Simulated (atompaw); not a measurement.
# Pseudopotential generation for Am: PAW (atompaw), LDA (PW92), scalar-relativistic.

Input for atompaw 4.2.0.5:

```
Am 95
LDA-PW scalarrelativistic loggrid 2001 logderivrange -6 5 276
7 7 6 5 0 0
7 1 0
6 2 1
5 3 6
0 0 0
c
c
c
c
c
v
v
c
c
c
c
v
v
c
c
c
v
c
c
2
3.00 2.85 2.20 2.50
n
n
y
0.7
n
custom rrkj gramschmidtortho besselshape
bessel
2.20
3.00
2.55
2.65
3.00
3.00
PWSCFOUT
UPFDX 0.0125d0 UPFXMIN -7.d0 UPFZMESH 95.d0
END
```

Command:

```bash
atompaw < Am.input > Am.log
```

The program printed (summary file):

```
Completed calculations for Am (AE)

 Exchange-correlation type: LDA, Perdew-Wang correlation

 Radial integration grid is logarithmic
 r0 =   7.3182042E-05 h =   6.9522940E-03   n =      2001 rmax =   8.0000000E+01

 Scalar relativistic calculation

 AEatom converged in  36 iterations
   nz     =  95.00
   delta  =       5.392391897914E-15

 All Electron Orbital energies:
  n  l      occupancy      energy
  1  0      2.0000000E+00 -9.2294742E+03
  2  0      2.0000000E+00 -1.7473962E+03
  3  0      2.0000000E+00 -4.4591514E+02
  4  0      2.0000000E+00 -1.1588542E+02
  5  0      2.0000000E+00 -2.6318933E+01
  6  0      2.0000000E+00 -3.9881432E+00
  7  0      2.0000000E+00 -3.3997170E-01
  2  1      6.0000000E+00 -1.4338417E+03
  3  1      6.0000000E+00 -3.5963388E+02
  4  1      6.0000000E+00 -8.7758237E+01
  5  1      6.0000000E+00 -1.7448347E+01
  6  1      6.0000000E+00 -1.8729204E+00
  7  1      0.0000000E+00 -8.7425640E-02
  3  2      1.0000000E+01 -2.8875873E+02
  4  2      1.0000000E+01 -6.0848453E+01
  5  2      1.0000000E+01 -8.5004704E+00
  6  2      1.0000000E+00 -1.6647571E-01
  4  3      1.4000000E+01 -3.2771301E+01
  5  3      6.0000000E+00 -4.5003619E-01

 Total energy
   Total                    :   -60750.79278017753677

 ---
 Completed calculations for Am (SC)

 Exchange-correlation type: LDA, Perdew-Wang correlation

 Radial integration grid is logarithmic
 r0 =   7.3182042E-05 h =   6.9522940E-03   n =      2001 rmax =   8.0000000E+01

 Scalar relativistic calculation

 SCatom converged in   4 iterations
   nz     =  95.00
   delta  =       1.606963131271E-15

 Valence Electron Orbital energies:
  n  l      occupancy      energy
   6  0      2.0000000E+00 -3.9881432E+00
   7  0      2.0000000E+00 -3.3997171E-01
   6  1      6.0000000E+00 -1.8729204E+00
   7  1      0.0000000E+00 -8.7425640E-02
   6  2      1.0000000E+00 -1.6647571E-01

 Total energy
   Total                    :   -60750.79278018161858
   Valence                  :    -1026.74400570134867

 PAW parameters:
       lmax =            2
         rc =    3.0057298732637454
        irc =         1529
   rc_shape =    2.8629516910402182
    rc_vloc =    2.2135792490558370
    rc_core =    2.5086780882332733
   Vloc: truncated form - Vps(r)=A.sin(qr)/r for r<rc
   Projector type: RRKJ pseudization + Gram-Schmidt ortho.
   Bessel compensation charge shape zeroed at   2.8630E+00

 Number of basis functions     6
 No.   n  nodes  l      Energy         Cp coeff         Occ
  1    6    5    0   -0.3988143E+01  0.1000000E+01  0.2000000E+01
  2    7    6    0   -0.3399717E+00  0.7142726E+00  0.2000000E+01
  3    6    4    1   -0.1872920E+01  0.1000000E+01  0.6000000E+01
  4    7    5    1   -0.8742564E-01  0.1265103E+01  0.0000000E+00
  5    6    3    2   -0.1664757E+00  0.1000000E+01  0.1000000E+01
  6  999    4    2    0.7000000E+00  0.1439147E+00  0.0000000E+00

 Eigenvalues of overlap operator (in the basis of projectors):
    1        8.04338331E-03
    2        2.23385890E-01
    3        2.79521159E-01
    4        1.04958687E+01
    5        1.32744106E+01
    6        3.21751407E+01

 Orbital leakage outside PAW augmentation regions
   orb  is_core?  %out_of_sphere
   1 0    T           0.00
   2 0    T           0.00
   3 0    T           0.00
   4 0    T           0.00
   5 0    T           0.00
   6 0    F           0.26
   7 0    F          72.58
   2 1    T           0.00
   3 1    T           0.00
   4 1    T          -0.00
   5 1    T           0.00
   6 1    F           2.96
   7 1    F          94.64
   3 2    T           0.00
   4 2    T           0.00
   5 2    T           0.00
   6 2    F          46.30
   4 3    T           0.00
   5 3    T           1.99

 Summary of PAW energies
   Total valence energy     :  -1026.74376944001961
   Smooth energy            :     20.38513094839775
   One center               :  -1047.12890038841738
   Smooth kinetic           :     20.01554803742032
   Vloc energy              :      7.30842304320076
   Smooth exch-corr         :    -13.74755973059135
   One-center xc            :   -957.17224900599751
```

The run took about 19 s on one core of a shared server CPU.
